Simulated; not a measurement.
Results at the PBE0-D4/def2-TZVP geometry: HOMO–LUMO gap (ωB97M-V/def2-TZVPP) 8.93 eV; HOMO energy (PBE0/def2-TZVPP) -7.74 eV; HOMO–LUMO gap (B3LYP/def2-TZVPP) 4.25 eV.

Each molecule was computed in one conformer, which needn't be the lowest.

**Question.** Which molecule gave them?
A. `C[N]=[Mo](=[O])([F])[O]C`
B. `C[O][Mo](=[O])(=[O])[O]C`
C. `C[O][Mo](=[O])([F])([O]C)[O]C`
D. `C[N]=[Mo]([Cl])([Cl])([O]C)[O]C`

**Answer.** D. The others give `C[O][Mo](=[O])([F])([O]C)[O]C`: 9.95, -8.38, 5.11; `C[O][Mo](=[O])(=[O])[O]C`: 11.43, -8.73, 6.51; `C[N]=[Mo](=[O])([F])[O]C`: 10.55, -7.82, 5.73.

B3LYP here is the variant with VWN-RPA as its local correlation; programs differ in this.

Wall times of runs on species here: PBE0-D4/def2-TZVP vibrational analysis (2 runs), 2.2 to 2.8 min each. They ran on one NVIDIA H100 GPU, with 2 threads of AMD EPYC 7R13. Shared hosts and GPUs; development build.
